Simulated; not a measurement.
The geometry has C3v symmetry (within 0.05 Å) and had no frequency check at the DFT level, so a distortion to lower symmetry isn't ruled out.

Species: B13N13H30 nanodot (charge 0, multiplicity 1).

Level of theory: PBE-D3(BJ)/def2-SVP run with an electronic-structure code. No frequencies were computed at this level.

Input:
```yaml
crystal:
  periodic: [false, false, false]
  atoms:
    - { symbol: B, position_ang: [-0.419195, -0.41919, -0.419189] }
    - { symbol: N, position_ang: [0.452615, 0.45261, 0.452609] }
    - { symbol: N, position_ang: [-1.338641, -1.338628, 0.465656] }
    - { symbol: N, position_ang: [-1.338638, 0.465654, -1.338632] }
    - { symbol: B, position_ang: [-0.442658, 1.356751, 1.356745] }
    - { symbol: N, position_ang: [0.465638, -1.338641, -1.338635] }
    - { symbol: B, position_ang: [1.356749, -0.442675, 1.356742] }
    - { symbol: B, position_ang: [1.356752, 1.356738, -0.442677] }
    - { symbol: B, position_ang: [-2.266565, -0.482387, 1.392573] }
    - { symbol: B, position_ang: [-2.266562, 1.392575, -0.482396] }
    - { symbol: N, position_ang: [-1.358382, 0.41252, 2.22682] }
    - { symbol: N, position_ang: [-1.358379, 2.226824, 0.41251] }
    - { symbol: B, position_ang: [-0.482408, -2.266563, 1.39257] }
    - { symbol: B, position_ang: [-0.482402, 1.392563, -2.266568] }
    - { symbol: N, position_ang: [0.41251, -1.358391, 2.226817] }
    - { symbol: N, position_ang: [0.412516, 2.226811, -1.358398] }
    - { symbol: B, position_ang: [1.392551, -2.266576, -0.482402] }
    - { symbol: B, position_ang: [1.392554, -0.482413, -2.266572] }
    - { symbol: N, position_ang: [2.22681, -1.358403, 0.412503] }
    - { symbol: N, position_ang: [2.226813, 0.412495, -1.358401] }
    - { symbol: N, position_ang: [-3.154787, 0.445362, 0.445355] }
    - { symbol: B, position_ang: [-0.469375, -0.469375, 3.200621] }
    - { symbol: B, position_ang: [-0.469368, 3.20062, -0.469387] }
    - { symbol: N, position_ang: [0.44533, -3.154793, 0.445349] }
    - { symbol: N, position_ang: [0.445336, 0.445337, -3.154793] }
    - { symbol: B, position_ang: [3.200615, -0.469401, -0.469394] }
    - { symbol: H, position_ang: [-1.92501, -1.924989, -0.122127] }
    - { symbol: H, position_ang: [-1.925007, -0.122131, -1.924992] }
    - { symbol: H, position_ang: [0.19023, 2.064626, 2.064619] }
    - { symbol: H, position_ang: [-0.122154, -1.925002, -1.924995] }
    - { symbol: H, position_ang: [2.064632, 0.190205, 2.064616] }
    - { symbol: H, position_ang: [2.064635, 2.064613, 0.190201] }
    - { symbol: H, position_ang: [-3.007457, -1.173399, 2.029245] }
    - { symbol: H, position_ang: [-3.007451, 2.029246, -1.173412] }
    - { symbol: H, position_ang: [-1.905863, 0.998272, 2.84514] }
    - { symbol: H, position_ang: [-1.90586, 2.845147, 0.998259] }
    - { symbol: H, position_ang: [-1.173427, -3.007448, 2.029242] }
    - { symbol: H, position_ang: [-1.173419, 2.029233, -3.007457] }
    - { symbol: H, position_ang: [0.998257, -1.905879, 2.845135] }
    - { symbol: H, position_ang: [0.998265, 2.845126, -1.905887] }
    - { symbol: H, position_ang: [2.029212, -3.007471, -1.173421] }
    - { symbol: H, position_ang: [2.029216, -1.173435, -3.007463] }
    - { symbol: H, position_ang: [2.845128, -1.905892, 0.99825] }
    - { symbol: H, position_ang: [2.845134, 0.998239, -1.90589] }
    - { symbol: H, position_ang: [-3.794229, -0.112536, -0.112542] }
    - { symbol: H, position_ang: [-3.73163, 1.035636, 1.035626] }
    - { symbol: H, position_ang: [0.223421, 0.223412, 3.874569] }
    - { symbol: H, position_ang: [-1.179057, -1.179051, 3.858413] }
    - { symbol: H, position_ang: [0.223427, 3.874569, 0.223399] }
    - { symbol: H, position_ang: [-1.179048, 3.858411, -1.179067] }
    - { symbol: H, position_ang: [-0.112576, -3.794228, -0.112548] }
    - { symbol: H, position_ang: [1.035599, -3.731642, 1.035618] }
    - { symbol: H, position_ang: [-0.112569, -0.112561, -3.794228] }
    - { symbol: H, position_ang: [1.035607, 1.035603, -3.731644] }
    - { symbol: H, position_ang: [3.874572, 0.223386, 0.223392] }
    - { symbol: H, position_ang: [3.858396, -1.179086, -1.179076] }
basis:
  gaussian: { orbitals: def2-svp }
hamiltonian:
  xc: pbe
  dispersion: d3bj
relax:
  max_steps: 150
  f_tol: 0.02
scf:
  lower_state_search: "off"
```

Output:

```
Functional definition: PBE
these checks for a lower state are left out or cut short: stability, starts, cluster_reference, orbital_swaps, neighbouring_geometries, increment
5978 factors; their error is unknown
mean field evaluation 1: about -28568.6527 eV, gradient 1.5e2 eV
mean field evaluation 2: about -28325.4388 eV, gradient 3.6e2 eV
mean field evaluation 4: about -28617.9048 eV, gradient 2.3e1 eV
mean field evaluation 8: about -28618.9876 eV, gradient 4.8e-1 eV
mean field evaluation 16: about -28618.8134 eV, gradient 2.1e-2 eV
mean field -28618.81340657 eV, -1051.7219941628 hartree, gradient 7.9e-6 eV, S^2 0.000000; 0 other end points of the search recorded, 0 dependent functions left out
reference -28618.81347908 eV, -1051.7219968275 hartree; 93, 93 occupied and 421, 421 virtual orbitals, 5978 factors
relax step   1: F+E_penalty+E_count = -28621.79224851 eV  Δ(F+E_penalty+E_count) = +0.000e0 eV  max|allowed force component| = 1.020e0 eV/Å  Δτ_max = 0.0000 Å  (24 SCF iters, accepted)
these checks for a lower state are left out or cut short: stability, starts, cluster_reference, orbital_swaps, neighbouring_geometries, increment
5978 factors; their error is unknown
mean field evaluation 32: about -28619.2355 eV, gradient 7.7e-4 eV
mean field -28619.23547293 eV, -1051.7375048158 hartree, gradient 7.4e-6 eV, S^2 0.000000; 0 other end points of the search recorded, 0 dependent functions left out
reference -28619.23554617 eV, -1051.7375075072 hartree; 93, 93 occupied and 421, 421 virtual orbitals, 5978 factors
relax step   2: F+E_penalty+E_count = -28622.17503279 eV  Δ(F+E_penalty+E_count) = -3.828e-1 eV  max|allowed force component| = 3.980e-1 eV/Å  Δτ_max = 0.0487 Å  (21 SCF iters, accepted)
these checks for a lower state are left out or cut short: stability, starts, cluster_reference, orbital_swaps, neighbouring_geometries, increment
5978 factors; their error is unknown
mean field -28619.31383428 eV, -1051.7403845423 hartree, gradient 6.3e-6 eV, S^2 0.000000; 0 other end points of the search recorded, 0 dependent functions left out
reference -28619.31390784 eV, -1051.7403872454 hartree; 93, 93 occupied and 421, 421 virtual orbitals, 5978 factors
relax step   3: F+E_penalty+E_count = -28622.23005838 eV  Δ(F+E_penalty+E_count) = -5.503e-2 eV  max|allowed force component| = 9.400e-2 eV/Å  Δτ_max = 0.0271 Å  (22 SCF iters, accepted)
these checks for a lower state are left out or cut short: stability, starts, cluster_reference, orbital_swaps, neighbouring_geometries, increment
5978 factors; their error is unknown
mean field -28619.31600793 eV, -1051.7404644222 hartree, gradient 6.3e-6 eV, S^2 0.000000; 0 other end points of the search recorded, 0 dependent functions left out
reference -28619.31608151 eV, -1051.7404671262 hartree; 93, 93 occupied and 421, 421 virtual orbitals, 5978 factors
relax step   4: F+E_penalty+E_count = -28622.23204531 eV  Δ(F+E_penalty+E_count) = -1.987e-3 eV  max|allowed force component| = 2.049e-2 eV/Å  Δτ_max = 0.0058 Å  (23 SCF iters, accepted)
these checks for a lower state are left out or cut short: stability, starts, cluster_reference, orbital_swaps, neighbouring_geometries, increment
5978 factors; their error is unknown
mean field -28619.31563221 eV, -1051.7404506148 hartree, gradient 2.7e-6 eV, S^2 0.000000; 0 other end points of the search recorded, 0 dependent functions left out
reference -28619.31570576 eV, -1051.7404533179 hartree; 93, 93 occupied and 421, 421 virtual orbitals, 5978 factors
relax step   5: F+E_penalty+E_count = -28622.23228783 eV  Δ(F+E_penalty+E_count) = -2.425e-4 eV  max|allowed force component| = 4.295e-3 eV/Å  Δτ_max = 0.0035 Å  (14 SCF iters, accepted)
Total energy: -28622.23236139 eV, -1051.8476384351 hartree
Atom 0 at    -0.437119    -0.437113    -0.437065 Å, force    -0.001106    -0.001106    -0.001202 eV/Å
Atom 1 at     0.452871     0.452866     0.452756 Å, force    -0.002469    -0.002469    -0.002451 eV/Å
Atom 2 at    -1.350366    -1.350353     0.483119 Å, force     0.001559     0.001558     0.000059 eV/Å
Atom 3 at    -1.350450     0.482963    -1.350447 Å, force     0.001626    -0.000010     0.001616 eV/Å
Atom 4 at    -0.454911     1.372368     1.372233 Å, force     0.001994     0.000738     0.000709 eV/Å
Atom 5 at     0.482947    -1.350453    -1.350450 Å, force    -0.000010     0.001626     0.001616 eV/Å
Atom 6 at     1.372366    -0.454928     1.372230 Å, force     0.000738     0.001994     0.000709 eV/Å
Atom 7 at     1.372295     1.372281    -0.455035 Å, force     0.000758     0.000758     0.002009 eV/Å
Atom 8 at    -2.300041    -0.483432     1.411809 Å, force     0.001827     0.000832    -0.000058 eV/Å
Atom 9 at    -2.300220     1.411517    -0.483578 Å, force     0.001912    -0.000010     0.000795 eV/Å
Atom 10 at    -1.368947     0.414433     2.252022 Å, force    -0.004295    -0.002659     0.000388 eV/Å
Atom 11 at    -1.369188     2.251998     0.414095 Å, force    -0.004269     0.000277    -0.002586 eV/Å
Atom 12 at    -0.483453    -2.300039     1.411806 Å, force     0.000832     0.001827    -0.000058 eV/Å
Atom 13 at    -0.483502     1.411686    -2.300153 Å, force     0.000773    -0.000026     0.001900 eV/Å
Atom 14 at     0.414423    -1.368956     2.252019 Å, force    -0.002659    -0.004295     0.000388 eV/Å
Atom 15 at     0.414228     2.252027    -1.369162 Å, force    -0.002590     0.000325    -0.004285 eV/Å
Atom 16 at     1.411492    -2.300235    -0.483584 Å, force    -0.000010     0.001912     0.000795 eV/Å
Atom 17 at     1.411677    -0.483513    -2.300158 Å, force    -0.000026     0.000773     0.001900 eV/Å
Atom 18 at     2.251984    -1.369213     0.414088 Å, force     0.000277    -0.004269    -0.002586 eV/Å
Atom 19 at     2.252029     0.414207    -1.369165 Å, force     0.000325    -0.002590    -0.004285 eV/Å
Atom 20 at    -3.166993     0.447915     0.448122 Å, force     0.002530    -0.000993    -0.000896 eV/Å
Atom 21 at    -0.480094    -0.480093     3.232653 Å, force    -0.000340    -0.000340     0.000039 eV/Å
Atom 22 at    -0.480047     3.232617    -0.480090 Å, force    -0.000345    -0.000056    -0.000350 eV/Å
Atom 23 at     0.447883    -3.166999     0.448116 Å, force    -0.000993     0.002530    -0.000896 eV/Å
Atom 24 at     0.448135     0.448136    -3.166979 Å, force    -0.000955    -0.000955     0.002550 eV/Å
Atom 25 at     3.232611    -0.480081    -0.480097 Å, force    -0.000056    -0.000345    -0.000350 eV/Å
Atom 26 at    -1.959223    -1.959201    -0.083035 Å, force     0.000235     0.000235    -0.000338 eV/Å
Atom 27 at    -1.959021    -0.083440    -1.959342 Å, force     0.000217    -0.000304     0.000219 eV/Å
Atom 28 at     0.206025     2.097729     2.097625 Å, force     0.001826     0.000218     0.000180 eV/Å
Atom 29 at    -0.083464    -1.959016    -1.959345 Å, force    -0.000304     0.000217     0.000219 eV/Å
Atom 30 at     2.097736     0.206000     2.097622 Å, force     0.000218     0.001826     0.000180 eV/Å
Atom 31 at     2.097693     2.097671     0.205876 Å, force     0.000208     0.000208     0.001795 eV/Å
Atom 32 at    -3.058679    -1.192995     2.065751 Å, force    -0.000030     0.000661     0.000583 eV/Å
Atom 33 at    -3.059171     2.065062    -1.193186 Å, force    -0.000085     0.000565     0.000667 eV/Å
Atom 34 at    -1.920499     0.996473     2.895680 Å, force    -0.000164    -0.000297     0.000174 eV/Å
Atom 35 at    -1.920729     2.895696     0.996108 Å, force    -0.000182     0.000175    -0.000314 eV/Å
Atom 36 at    -1.193023    -3.058670     2.065748 Å, force     0.000661    -0.000030     0.000583 eV/Å
Atom 37 at    -1.193105     2.065562    -3.058816 Å, force     0.000683     0.000582    -0.000070 eV/Å
Atom 38 at     0.996457    -1.920515     2.895675 Å, force    -0.000297    -0.000164     0.000174 eV/Å
Atom 39 at     0.996280     2.895659    -1.920729 Å, force    -0.000311     0.000162    -0.000169 eV/Å
Atom 40 at     2.065028    -3.059191    -1.193195 Å, force     0.000565    -0.000085     0.000667 eV/Å
Atom 41 at     2.065545    -1.193121    -3.058822 Å, force     0.000582     0.000683    -0.000070 eV/Å
Atom 42 at     2.895677    -1.920762     0.996098 Å, force     0.000175    -0.000182    -0.000314 eV/Å
Atom 43 at     2.895667     0.996253    -1.920732 Å, force     0.000162    -0.000311    -0.000169 eV/Å
Atom 44 at    -3.822192    -0.114420    -0.113945 Å, force    -0.000720     0.000751     0.000737 eV/Å
Atom 45 at    -3.791552     1.027354     1.027480 Å, force    -0.001037     0.000122     0.000064 eV/Å
Atom 46 at     0.238356     0.238347     3.921080 Å, force     0.000061     0.000061    -0.000423 eV/Å
Atom 47 at    -1.211925    -1.211918     3.903836 Å, force     0.000504     0.000504    -0.000008 eV/Å
Atom 48 at     0.238820     3.920158     0.238758 Å, force     0.000073    -0.000387     0.000067 eV/Å
Atom 49 at    -1.211363     3.904607    -1.211687 Å, force     0.000522     0.000079     0.000497 eV/Å
Atom 50 at    -0.114460    -3.822191    -0.113951 Å, force     0.000751    -0.000720     0.000737 eV/Å
Atom 51 at     1.027317    -3.791564     1.027472 Å, force     0.000122    -0.001037     0.000064 eV/Å
Atom 52 at    -0.113861    -0.113853    -3.822537 Å, force     0.000745     0.000745    -0.000708 eV/Å
Atom 53 at     1.027704     1.027700    -3.791240 Å, force     0.000096     0.000096    -0.001063 eV/Å
Atom 54 at     3.920162     0.238778     0.238751 Å, force    -0.000387     0.000073     0.000067 eV/Å
Atom 55 at     3.904591    -1.211401    -1.211696 Å, force     0.000080     0.000522     0.000497 eV/Å
Dipole moment:    -1.387253    -1.387236    -1.387096 e Å
Checks for a lower state left out: stability, starts, cluster_reference, orbital_swaps, neighbouring_geometries, increment
```

Cost: about 9 core-minutes (a rough figure).
